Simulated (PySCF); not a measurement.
NICS in isomers of C4H2N2S.

NICS is the negative of the GIAO shielding at a point without a nucleus: at the ring centre (0) and 1 Å above and below it (1); zz is the component along the ring normal. Level: GIAO PBE0/pcSseg-1 (PySCF, non-relativistic, gas phase) on the GFN2-xTB geometries, one conformer each. Atom numbers follow the mapped SMILES.

Question: Order these rings by mean NICS(1)zz, lowest (most negative) first (ppm).
A. ring C3–C4–N5–N6–S7 in `[CH:1]#[C:2][c:3]1[cH:4][n:5][n:6][s:7]1`
B. ring C3–C4–S5–N6–N7 in `[CH:1]#[C:2][c:3]1[cH:4][s:5][n:6][n:7]1`
C. ring C3–N4–N5–C6–S7 in `[CH:1]#[C:2][c:3]1[n:4][n:5][cH:6][s:7]1`

Answer: B (-32.8), A (-31.6), C (-29.4).

```tsv
SMILES	ring	NICS(0)	NICS(1)	NICS(1)zz	HOMA	rms pucker (Å)	ring atoms with four or more neighbours
C#Cc1csnn1	5-membered ring with 2 N and S; formal bonds all aromatic	-13.2	-13.6	-32.8	–	0.00	0
C#Cc1cnns1	5-membered ring with 2 N and S; formal bonds all aromatic	-12.8	-13.2	-31.6	–	0.00	0
C#Cc1nncs1	5-membered ring with 2 N and S; formal bonds all aromatic	-13.6	-12.9	-29.4	0.69	0.00	0
```

NICS(0) gives another order. The isotropic NICS(1) gives the same order. HOMA uses Krygowski's 1993 parameters; it is left out where a ring has a four-coordinate atom, a triple bond, no multiple bond or a kind of bond without parameters. NICS(1) and NICS(1)zz are means over the two faces.

Run times: 3 timed runs behind this (PBE0/pcSseg-1 NMR shielding; inputs of 9 atoms) took 11 to 12 s of wall time each, on one thread of Arm Neoverse V1. The hosts were shared with other jobs.
